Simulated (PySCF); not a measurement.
PySCF input file for boroxine cation (B3H3O3), SMILES B1OBOBO1 (connectivity only; charge and spin as stated), charge +1, multiplicity 2, PBE0/def2-TZVP. Geometry: B3LYP-D3(BJ)/def2-SVP. The spin state was assumed, not searched.

```python
import numpy as np
from pyscf import gto, scf, dft, lo
from pyscf.data import radii
from pyscf.prop.polarizability import uks as pol

mol = gto.M(
    atom='''
    B     0.00000000   -0.00000000    1.51665122
    O     0.00000000    1.09497113    0.65974820
    B    -0.00000000    1.17160476   -0.70402831
    O    -0.00000000    0.00000001   -1.41415906
    B    -0.00000000   -1.17160475   -0.70402831
    O     0.00000000   -1.09497113    0.65974819
    H    -0.00000001   -0.00000002    2.70017142
    H    -0.00000000    2.26151127   -1.24292156
    H     0.00000001   -2.26151127   -1.24292158
    ''',
    basis='def2-TZVP',
    charge=1,
    spin=1,
    max_memory=1600,
    verbose=4,
)
mf = dft.UKS(mol, xc='pbe0').density_fit(auxbasis='def2-universal-jkfit')
mf.grids.level = 3
mf.conv_tol = 1e-10
mf.max_cycle = 100
mf.kernel()
fine, coarse = mf.grids, dft.Grids(mol).set(level=1).build(with_non0tab=True)
for _ in range(3):  # follow internal instabilities
    mf.grids = coarse
    mo, _, stable, _ = mf.stability(return_status=True, nroots=4)
    mf.grids = fine
    if stable:
        break
    mf.kernel(mf.make_rdm1(mo, mf.mo_occ))
mf.analyze()

dm = mf.make_rdm1()
dma, dmb = (dm[0], dm[1]) if dm.ndim == 3 else (dm / 2, dm / 2)
S, Zs, sl = mol.intor('int1e_ovlp'), mol.atom_charges(), mol.aoslice_by_atom()[:, 2:]
def atom_sum(d, blocks=sl):
    return np.array([d[p0:p1].sum() for p0, p1 in blocks])
pop = {'Mulliken': (atom_sum(np.diag(dma @ S)), atom_sum(np.diag(dmb @ S)))}
for name, c in (('lowdin', lo.orth_ao(mol, 'lowdin', pre_orth_ao=None)), ('meta_lowdin', lo.orth_ao(mol, 'meta_lowdin'))):
    c = S @ c
    pop[name] = (atom_sum(np.diag(c.T @ dma @ c)), atom_sum(np.diag(c.T @ dmb @ c)))

for name, (a, b) in pop.items():
    print(name, 'charges', (Zs - a - b).round(4), 'spin', (a - b).round(4))
PS, RS = (dma + dmb) @ S, (dma - dmb) @ S
mayer = np.array([[(PS[a:b, c:d] * PS[c:d, a:b].T + RS[a:b, c:d] * RS[c:d, a:b].T).sum() for c, d in sl] for a, b in sl])
c = S @ lo.orth_ao(mol, 'lowdin', pre_orth_ao=None)
wa, wb = c.T @ dma @ c, c.T @ dmb @ c
wiberg = np.array([[2 * (wa[a:b, e:f]**2 + wb[a:b, e:f]**2).sum() for e, f in sl] for a, b in sl])
for i in range(mol.natm):
    for j in range(i):
        if max(mayer[i, j], wiberg[i, j]) > 0.1:
            print(f'bond order {mol.atom_symbol(j)}{j + 1}-{mol.atom_symbol(i)}{i + 1}: Mayer {mayer[i, j]:.3f}, Wiberg (Lowdin) {wiberg[i, j]:.3f}')
# multipoles about the centre of nuclear charge
Zn = np.array([gto.charge(mol.atom_pure_symbol(i)) for i in range(mol.natm)])
O = Zn @ mol.atom_coords() / Zn.sum()
R = mol.atom_coords() - O
with mol.with_common_orig(O):
    r, rr = mol.intor('int1e_r'), mol.intor('int1e_rr').reshape(3, 3, mol.nao, mol.nao)
dip = (Zs @ R - np.einsum('xij,ij->x', r, dma + dmb)) * 2.541746473
q2 = np.einsum('a,ax,ay->xy', Zs, R, R) - np.einsum('xyij,ij->xy', rr, dma + dmb)
quad = (1.5 * q2 - 0.5 * np.trace(q2) * np.eye(3)) * 1.3450342
print('dipole / D', dip.round(4), 'traceless quadrupole (Buckingham) / D A', quad.round(4))
# charges fitted to the electrostatic potential on shells of 1.4 to 2.0 van der Waals radii
rv = radii.VDW[Zn]
leb = dft.LebedevGrid.MakeAngularGrid(50)[:, :3]
pts = np.vstack([p for s in (1.4, 1.6, 1.8, 2.0) for i in range(mol.natm) for p in [mol.atom_coord(i) + s * rv[i] * leb]
                 for p in [p[(np.linalg.norm(p[:, None] - mol.atom_coords(), axis=2) >= s * rv - 1e-6).all(1)]]])
A = 1 / np.linalg.norm(pts[:, None] - mol.atom_coords(), axis=2)
V = A @ Zs - np.hstack([np.einsum('gij,ij->g', mol.intor('int1e_grids', grids=p), dma + dmb) for p in np.array_split(pts, 40)])
n = mol.natm
esp = np.linalg.solve(np.block([[A.T @ A, np.ones((n, 1))], [np.ones((1, n)), np.zeros((1, 1))]]), np.r_[A.T @ V, mol.charge])[:n]
print('ESP charges', esp.round(4))
p = pol.Polarizability(mf)
p.max_cycle_cphf = 60
try:
    alpha = p.polarizability()
except RuntimeError as err:
    print('polarisability failed:', err)
```

Output:

```
[...]
spin_pop of  5 O 4f+0     -0.00001
spin_pop of  5 O 4f+1     -0.00001
spin_pop of  5 O 4f+2      0.00004
spin_pop of  5 O 4f+3      0.00003
spin_pop of  6 H 1s       -0.00187
spin_pop of  6 H 2s       -0.00000
spin_pop of  6 H 3s       -0.00006
spin_pop of  6 H 2px      -0.00000
spin_pop of  6 H 2py       0.00002
spin_pop of  6 H 2pz      -0.00005
spin_pop of  7 H 1s        0.09058
spin_pop of  7 H 2s        0.00131
spin_pop of  7 H 3s        0.00003
spin_pop of  7 H 2px      -0.00000
spin_pop of  7 H 2py       0.00026
spin_pop of  7 H 2pz       0.00003
spin_pop of  8 H 1s        0.09058
spin_pop of  8 H 2s        0.00131
spin_pop of  8 H 3s        0.00003
spin_pop of  8 H 2px      -0.00000
spin_pop of  8 H 2py       0.00026
spin_pop of  8 H 2pz       0.00003
 ** Mulliken Spin Density (per atom)  **
spin density of  0 B =     -0.02993
spin density of  1 O =      0.38993
spin density of  2 B =      0.00136
spin density of  3 O =      0.06489
spin density of  4 B =      0.00136
spin density of  5 O =      0.38993
spin density of  6 H =     -0.00196
spin density of  7 H =      0.09221
spin density of  8 H =      0.09221
 ** Mulliken pop alpha/beta on meta-lowdin orthogonal AOs **
 ** Mulliken pop       alpha | beta **
pop of  0 B 1s        0.99985 | 0.99985
pop of  0 B 2s        0.38968 | 0.39679
pop of  0 B 3s        0.00343 | 0.00350
pop of  0 B 4s        0.00054 | 0.00050
pop of  0 B 5s        0.00091 | 0.00083
pop of  0 B 2px       0.13970 | 0.14912
pop of  0 B 2py       0.24535 | 0.24807
pop of  0 B 2pz       0.44364 | 0.45628
pop of  0 B 3px       0.00309 | 0.00304
pop of  0 B 3py       0.00796 | 0.00594
pop of  0 B 3pz       0.00587 | 0.00583
pop of  0 B 4px       0.00006 | 0.00006
pop of  0 B 4py       0.00198 | 0.00168
pop of  0 B 4pz       0.00045 | 0.00037
pop of  0 B 3dxy      0.00069 | 0.00083
pop of  0 B 3dyz      0.00196 | 0.00159
pop of  0 B 3dz^2     0.00134 | 0.00195
pop of  0 B 3dxz      0.00130 | 0.00148
pop of  0 B 3dx2-y2    0.00063 | 0.00075
pop of  0 B 4dxy      0.00027 | 0.00023
pop of  0 B 4dyz      0.00019 | 0.00013
pop of  0 B 4dz^2     0.00048 | 0.00044
pop of  0 B 4dxz      0.00003 | 0.00002
pop of  0 B 4dx2-y2    0.00041 | 0.00037
pop of  0 B 4f-3      0.00005 | 0.00005
pop of  0 B 4f-2      0.00004 | 0.00004
pop of  0 B 4f-1      0.00009 | 0.00005
pop of  0 B 4f+0      0.00087 | 0.00097
pop of  0 B 4f+1      0.00017 | 0.00017
pop of  0 B 4f+2      0.00031 | 0.00028
pop of  0 B 4f+3      0.00002 | 0.00003
pop of  1 O 1s        0.99998 | 0.99998
pop of  1 O 2s        0.76055 | 0.74845
pop of  1 O 3s        0.00051 | 0.00049
pop of  1 O 4s        0.00045 | 0.00042
pop of  1 O 5s        0.00001 | 0.00002
pop of  1 O 2px       0.85213 | 0.84234
pop of  1 O 2py       0.89057 | 0.54571
pop of  1 O 2pz       0.77827 | 0.75538
pop of  1 O 3px       0.00051 | 0.00044
pop of  1 O 3py       0.00189 | 0.00138
pop of  1 O 3pz       0.00162 | 0.00161
pop of  1 O 4px       0.00033 | 0.00037
pop of  1 O 4py       0.00031 | 0.00024
pop of  1 O 4pz       0.00034 | 0.00040
pop of  1 O 3dxy      0.00068 | 0.00079
pop of  1 O 3dyz      0.00096 | 0.00116
pop of  1 O 3dz^2     0.00125 | 0.00142
pop of  1 O 3dxz      0.00021 | 0.00023
pop of  1 O 3dx2-y2    0.00102 | 0.00094
pop of  1 O 4dxy      0.00009 | 0.00009
pop of  1 O 4dyz      0.00011 | 0.00010
pop of  1 O 4dz^2     0.00017 | 0.00014
pop of  1 O 4dxz      0.00002 | 0.00002
pop of  1 O 4dx2-y2    0.00012 | 0.00013
pop of  1 O 4f-3      0.00005 | 0.00003
pop of  1 O 4f-2      0.00004 | 0.00005
pop of  1 O 4f-1      0.00016 | 0.00018
pop of  1 O 4f+0      0.00028 | 0.00029
pop of  1 O 4f+1      0.00009 | 0.00010
pop of  1 O 4f+2      0.00014 | 0.00010
pop of  1 O 4f+3      0.00005 | 0.00002
pop of  2 B 1s        0.99985 | 0.99984
pop of  2 B 2s        0.37034 | 0.37154
pop of  2 B 3s        0.00342 | 0.00284
pop of  2 B 4s        0.00051 | 0.00047
pop of  2 B 5s        0.00084 | 0.00081
pop of  2 B 2px       0.16158 | 0.16728
pop of  2 B 2py       0.40962 | 0.39771
pop of  2 B 2pz       0.30054 | 0.30668
pop of  2 B 3px       0.00311 | 0.00309
pop of  2 B 3py       0.00623 | 0.00521
pop of  2 B 3pz       0.00772 | 0.00781
pop of  2 B 4px       0.00007 | 0.00008
pop of  2 B 4py       0.00073 | 0.00068
pop of  2 B 4pz       0.00173 | 0.00163
pop of  2 B 3dxy      0.00134 | 0.00141
pop of  2 B 3dyz      0.00151 | 0.00109
pop of  2 B 3dz^2     0.00154 | 0.00160
pop of  2 B 3dxz      0.00088 | 0.00103
pop of  2 B 3dx2-y2    0.00132 | 0.00125
pop of  2 B 4dxy      0.00006 | 0.00006
pop of  2 B 4dyz      0.00065 | 0.00032
pop of  2 B 4dz^2     0.00043 | 0.00040
pop of  2 B 4dxz      0.00025 | 0.00022
pop of  2 B 4dx2-y2    0.00018 | 0.00015
pop of  2 B 4f-3      0.00058 | 0.00057
pop of  2 B 4f-2      0.00002 | 0.00002
pop of  2 B 4f-1      0.00010 | 0.00011
pop of  2 B 4f+0      0.00024 | 0.00020
pop of  2 B 4f+1      0.00005 | 0.00005
pop of  2 B 4f+2      0.00036 | 0.00029
pop of  2 B 4f+3      0.00019 | 0.00018
pop of  3 O 1s        0.99998 | 0.99998
pop of  3 O 2s        0.75981 | 0.76039
pop of  3 O 3s        0.00070 | 0.00073
pop of  3 O 4s        0.00047 | 0.00051
pop of  3 O 5s        0.00001 | 0.00002
pop of  3 O 2px       0.80847 | 0.80648
pop of  3 O 2py       0.73186 | 0.66726
pop of  3 O 2pz       0.88098 | 0.88248
pop of  3 O 3px       0.00047 | 0.00046
pop of  3 O 3py       0.00238 | 0.00228
pop of  3 O 3pz       0.00147 | 0.00150
pop of  3 O 4px       0.00036 | 0.00037
pop of  3 O 4py       0.00023 | 0.00016
pop of  3 O 4pz       0.00044 | 0.00046
pop of  3 O 3dxy      0.00000 | 0.00000
pop of  3 O 3dyz      0.00228 | 0.00211
pop of  3 O 3dz^2     0.00129 | 0.00128
pop of  3 O 3dxz      0.00160 | 0.00160
pop of  3 O 3dx2-y2    0.00102 | 0.00095
pop of  3 O 4dxy      0.00001 | 0.00001
pop of  3 O 4dyz      0.00018 | 0.00017
pop of  3 O 4dz^2     0.00009 | 0.00009
pop of  3 O 4dxz      0.00015 | 0.00015
pop of  3 O 4dx2-y2    0.00016 | 0.00016
pop of  3 O 4f-3      0.00017 | 0.00014
pop of  3 O 4f-2      0.00000 | 0.00000
pop of  3 O 4f-1      0.00002 | 0.00001
pop of  3 O 4f+0      0.00009 | 0.00009
pop of  3 O 4f+1      0.00000 | 0.00000
pop of  3 O 4f+2      0.00029 | 0.00027
pop of  3 O 4f+3      0.00013 | 0.00012
pop of  4 B 1s        0.99985 | 0.99984
pop of  4 B 2s        0.37034 | 0.37154
pop of  4 B 3s        0.00342 | 0.00284
pop of  4 B 4s        0.00051 | 0.00047
pop of  4 B 5s        0.00084 | 0.00081
pop of  4 B 2px       0.16158 | 0.16728
pop of  4 B 2py       0.40962 | 0.39771
pop of  4 B 2pz       0.30054 | 0.30668
pop of  4 B 3px       0.00311 | 0.00309
pop of  4 B 3py       0.00623 | 0.00521
pop of  4 B 3pz       0.00772 | 0.00781
pop of  4 B 4px       0.00007 | 0.00008
pop of  4 B 4py       0.00073 | 0.00068
pop of  4 B 4pz       0.00173 | 0.00163
pop of  4 B 3dxy      0.00134 | 0.00141
pop of  4 B 3dyz      0.00151 | 0.00109
pop of  4 B 3dz^2     0.00154 | 0.00160
pop of  4 B 3dxz      0.00088 | 0.00103
pop of  4 B 3dx2-y2    0.00132 | 0.00125
pop of  4 B 4dxy      0.00006 | 0.00006
pop of  4 B 4dyz      0.00065 | 0.00032
pop of  4 B 4dz^2     0.00043 | 0.00040
pop of  4 B 4dxz      0.00025 | 0.00022
pop of  4 B 4dx2-y2    0.00018 | 0.00015
pop of  4 B 4f-3      0.00058 | 0.00057
pop of  4 B 4f-2      0.00002 | 0.00002
pop of  4 B 4f-1      0.00010 | 0.00011
pop of  4 B 4f+0      0.00024 | 0.00020
pop of  4 B 4f+1      0.00005 | 0.00005
pop of  4 B 4f+2      0.00036 | 0.00029
pop of  4 B 4f+3      0.00019 | 0.00018
pop of  5 O 1s        0.99998 | 0.99998
pop of  5 O 2s        0.76055 | 0.74845
pop of  5 O 3s        0.00051 | 0.00049
pop of  5 O 4s        0.00045 | 0.00042
pop of  5 O 5s        0.00001 | 0.00002
pop of  5 O 2px       0.85213 | 0.84234
pop of  5 O 2py       0.89057 | 0.54571
pop of  5 O 2pz       0.77827 | 0.75538
pop of  5 O 3px       0.00051 | 0.00044
pop of  5 O 3py       0.00189 | 0.00138
pop of  5 O 3pz       0.00162 | 0.00161
pop of  5 O 4px       0.00033 | 0.00037
pop of  5 O 4py       0.00031 | 0.00024
pop of  5 O 4pz       0.00034 | 0.00040
pop of  5 O 3dxy      0.00068 | 0.00079
pop of  5 O 3dyz      0.00096 | 0.00116
pop of  5 O 3dz^2     0.00125 | 0.00142
pop of  5 O 3dxz      0.00021 | 0.00023
pop of  5 O 3dx2-y2    0.00102 | 0.00094
pop of  5 O 4dxy      0.00009 | 0.00009
pop of  5 O 4dyz      0.00011 | 0.00010
pop of  5 O 4dz^2     0.00017 | 0.00014
pop of  5 O 4dxz      0.00002 | 0.00002
pop of  5 O 4dx2-y2    0.00012 | 0.00013
pop of  5 O 4f-3      0.00005 | 0.00003
pop of  5 O 4f-2      0.00004 | 0.00005
pop of  5 O 4f-1      0.00016 | 0.00018
pop of  5 O 4f+0      0.00028 | 0.00029
pop of  5 O 4f+1      0.00009 | 0.00010
pop of  5 O 4f+2      0.00014 | 0.00010
pop of  5 O 4f+3      0.00005 | 0.00002
pop of  6 H 1s        0.44312 | 0.44499
pop of  6 H 2s        0.00602 | 0.00602
pop of  6 H 3s        0.00133 | 0.00139
pop of  6 H 2px       0.00002 | 0.00002
pop of  6 H 2py       0.00007 | 0.00005
pop of  6 H 2pz       0.00106 | 0.00111
pop of  7 H 1s        0.47372 | 0.38314
pop of  7 H 2s        0.00604 | 0.00473
pop of  7 H 3s        0.00108 | 0.00105
pop of  7 H 2px       0.00001 | 0.00002
pop of  7 H 2py       0.00091 | 0.00065
pop of  7 H 2pz       0.00030 | 0.00027
pop of  8 H 1s        0.47372 | 0.38314
pop of  8 H 2s        0.00604 | 0.00473
pop of  8 H 3s        0.00108 | 0.00105
pop of  8 H 2px       0.00001 | 0.00002
pop of  8 H 2py       0.00091 | 0.00065
pop of  8 H 2pz       0.00030 | 0.00027
In total            21.00000 | 20.00000
 [note: PySCF takes these on meta-Lowdin orbitals]
 ** Mulliken atomic charges   ( Nelec_alpha | Nelec_beta ) **
charge of  0B =      0.46743  (     2.25132      2.28125 )
charge of  1O =     -0.19592  (     4.29292      3.90299 )
charge of  2B =      0.44938  (     2.27599      2.27463 )
charge of  3O =     -0.32533  (     4.19511      4.13022 )
charge of  4B =      0.44938  (     2.27599      2.27463 )
charge of  5O =     -0.19592  (     4.29292      3.90299 )
charge of  6H =      0.09481  (     0.45161      0.45358 )
charge of  7H =      0.12809  (     0.48206      0.38985 )
charge of  8H =      0.12809  (     0.48206      0.38985 )

WARN: System has nonzero charge 1; the dipole moment is origin-dependent.
Location of origin: [0. 0. 0.]

Dipole moment(X, Y, Z, Debye):  0.00000, -0.00000,  0.95523
Mulliken charges [ 0.2741 -0.0532  0.2447 -0.1526  0.2447 -0.0532  0.1548  0.1704  0.1704] spin [-0.0402  0.3935  0.0023  0.0677  0.0023  0.3935 -0.0018  0.0913  0.0913]
lowdin charges [-0.3549  0.6381 -0.4346  0.5485 -0.4346  0.6381  0.1011  0.1492  0.1492] spin [ 0.0193  0.3281  0.0644  0.0556  0.0644  0.3281 -0.001   0.0706  0.0706]
meta_lowdin charges [ 0.4674 -0.1959  0.4494 -0.3253  0.4494 -0.1959  0.0948  0.1281  0.1281] spin [-0.0299  0.3899  0.0014  0.0649  0.0014  0.3899 -0.002   0.0922  0.0922]
bond order B1-O2: Mayer 1.109, Wiberg (Lowdin) 1.571
bond order B1-B3: Mayer 0.064, Wiberg (Lowdin) 0.297
bond order O2-B3: Mayer 1.166, Wiberg (Lowdin) 1.637
bond order O2-O4: Mayer 0.045, Wiberg (Lowdin) 0.107
bond order B3-O4: Mayer 1.214, Wiberg (Lowdin) 1.682
bond order B1-B5: Mayer 0.064, Wiberg (Lowdin) 0.297
bond order O2-B5: Mayer 0.049, Wiberg (Lowdin) 0.111
bond order B3-B5: Mayer 0.108, Wiberg (Lowdin) 0.382
bond order O4-B5: Mayer 1.214, Wiberg (Lowdin) 1.682
bond order B1-O6: Mayer 1.109, Wiberg (Lowdin) 1.571
bond order O2-O6: Mayer 0.134, Wiberg (Lowdin) 0.214
bond order B3-O6: Mayer 0.049, Wiberg (Lowdin) 0.111
bond order O4-O6: Mayer 0.045, Wiberg (Lowdin) 0.107
bond order B5-O6: Mayer 1.166, Wiberg (Lowdin) 1.637
bond order B1-H7: Mayer 0.960, Wiberg (Lowdin) 0.898
bond order B3-H8: Mayer 0.857, Wiberg (Lowdin) 0.794
bond order B5-H9: Mayer 0.857, Wiberg (Lowdin) 0.794
dipole / D [ 0.     -0.      0.9552] traceless quadrupole (Buckingham) / D A [[-5.5728 -0.      0.    ]
 [-0.      4.2102 -0.    ]
 [ 0.     -0.      1.3626]]
ESP charges [ 0.697  -0.3533  0.752  -0.5235  0.752  -0.3533 -0.009   0.019   0.019 ]
Isotropic polarizability 57.6865772379
Polarizability anisotropy 50.8922051947
```

The run converged.

Cost: around 5 core-minutes (rough).
